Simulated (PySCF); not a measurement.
Isomers of CH12OSSi5, mass 211.946 u with the commonest isotopes. Theory: PBE0/pcSseg-1 in PySCF (dipole) on a GFN2-xTB geometry, gas phase. One conformer each, none proved a minimum here; rigid rotors.

Question: Order these by out-of-plane moment Σ m c² = (Ia + Ib − Ic)/2, smallest first.
A. `[OH:1][Si@H:2]1[S:3][CH2:4][SiH2:5][Si:6]1([SiH3:7])[SiH3:8]` with H–O1–Si2–S3 38°, O1–Si2–S3–C4 150°, Si2–S3–C4–Si5 -55°, S3–C4–Si5–Si6 45°, C4–Si5–Si6–Si7 105°
B. `[CH3:1][S:2][Si@@H:3]1[SiH2:4][SiH2:5][SiH2:6][Si@H:7]1[OH:8]` with C1–S2–Si3–Si4 -68°, Si6–Si7–O8–H -68°, S2–Si3–Si4–Si5 -85°, Si3–Si4–Si5–Si6 -13°, Si4–Si5–Si6–Si7 -5°, Si5–Si6–Si7–O8 -79°
C. `[CH3:1][S:2][SiH2:3][Si:4]1([SiH3:5])[SiH2:6][O:7][SiH2:8]1` with C1–S2–Si3–Si4 178°, S2–Si3–Si4–Si5 7°
D. `[CH3:1][S:2][Si@@H:3]1[SiH2:4][SiH2:5][SiH2:6][Si@@H:7]1[OH:8]` with C1–S2–Si3–Si4 -66°, Si6–Si7–O8–H -93°, S2–Si3–Si4–Si5 -92°, Si3–Si4–Si5–Si6 -13°, Si4–Si5–Si6–Si7 4°, Si5–Si6–Si7–O8 128°

Answer: D (101.64 u·Å²), C (137.45 u·Å²), B (180.55 u·Å²), A (237.93 u·Å²).

Question: Order these by rotational constant A, smallest first.
A. `[OH:1][Si@H:2]1[S:3][CH2:4][SiH2:5][Si:6]1([SiH3:7])[SiH3:8]` with H–O1–Si2–S3 38°, O1–Si2–S3–C4 150°, Si2–S3–C4–Si5 -55°, S3–C4–Si5–Si6 45°, C4–Si5–Si6–Si7 105°
B. `[CH3:1][S:2][Si@@H:3]1[SiH2:4][SiH2:5][SiH2:6][Si@H:7]1[OH:8]` with C1–S2–Si3–Si4 -68°, Si6–Si7–O8–H -68°, S2–Si3–Si4–Si5 -85°, Si3–Si4–Si5–Si6 -13°, Si4–Si5–Si6–Si7 -5°, Si5–Si6–Si7–O8 -79°
C. `[CH3:1][S:2][SiH2:3][Si:4]1([SiH3:5])[SiH2:6][O:7][SiH2:8]1` with C1–S2–Si3–Si4 178°, S2–Si3–Si4–Si5 7°
D. `[CH3:1][S:2][Si@@H:3]1[SiH2:4][SiH2:5][SiH2:6][Si@@H:7]1[OH:8]` with C1–S2–Si3–Si4 -66°, Si6–Si7–O8–H -93°, S2–Si3–Si4–Si5 -92°, Si3–Si4–Si5–Si6 -13°, Si4–Si5–Si6–Si7 4°, Si5–Si6–Si7–O8 128°

Answer: A (821.6 MHz), D (860.3 MHz), B (891.7 MHz), C (1124 MHz).

Question: Order these by rotational constant B, smallest first.
A. `[CH3:1][S:2][Si@@H:3]1[SiH2:4][SiH2:5][SiH2:6][Si@@H:7]1[OH:8]` with C1–S2–Si3–Si4 -66°, Si6–Si7–O8–H -93°, S2–Si3–Si4–Si5 -92°, Si3–Si4–Si5–Si6 -13°, Si4–Si5–Si6–Si7 4°, Si5–Si6–Si7–O8 128°
B. `[CH3:1][S:2][Si@@H:3]1[SiH2:4][SiH2:5][SiH2:6][Si@H:7]1[OH:8]` with C1–S2–Si3–Si4 -68°, Si6–Si7–O8–H -68°, S2–Si3–Si4–Si5 -85°, Si3–Si4–Si5–Si6 -13°, Si4–Si5–Si6–Si7 -5°, Si5–Si6–Si7–O8 -79°
C. `[CH3:1][S:2][SiH2:3][Si:4]1([SiH3:5])[SiH2:6][O:7][SiH2:8]1` with C1–S2–Si3–Si4 178°, S2–Si3–Si4–Si5 7°

Answer: C (404.0 MHz), B (560.3 MHz), A (605.3 MHz).

| SMILES | point group | Ia (u·Å²) | Ib (u·Å²) | Ic (u·Å²) | κ | μa (D) | μb (D) | μc (D) |
| --- | --- | --- | --- | --- | --- | --- | --- | --- |
| CS[Si@@H]1[SiH2][SiH2][SiH2][Si@@H]1O | C1 | 587.42 | 834.88 | 1219.02 | -0.14 | 1.03 | 1.53 | 0.37 |
| CS[Si@@H]1[SiH2][SiH2][SiH2][Si@H]1O | C1 | 566.77 | 902.04 | 1107.71 | -0.52 | 0.78 | 0.47 | 0.90 |
| CS[SiH2][Si]1([SiH3])[SiH2]O[SiH2]1 | C1 | 449.82 | 1251.06 | 1425.98 | -0.87 | 1.37 | 0.63 | 0.13 |
| O[Si@H]1SC[SiH2][Si]1([SiH3])[SiH3] | C1 | 615.09 | 895.34 | 1034.57 | -0.54 | 0.05 | 0.33 | 0.36 |

Run times: 4 timed runs behind this (PBE0/pcSseg-1 NMR shielding; inputs of 20 atoms) took 1.7 to 2.5 min of wall time each, on one thread of Arm Neoverse N1. The hosts were shared with other jobs.
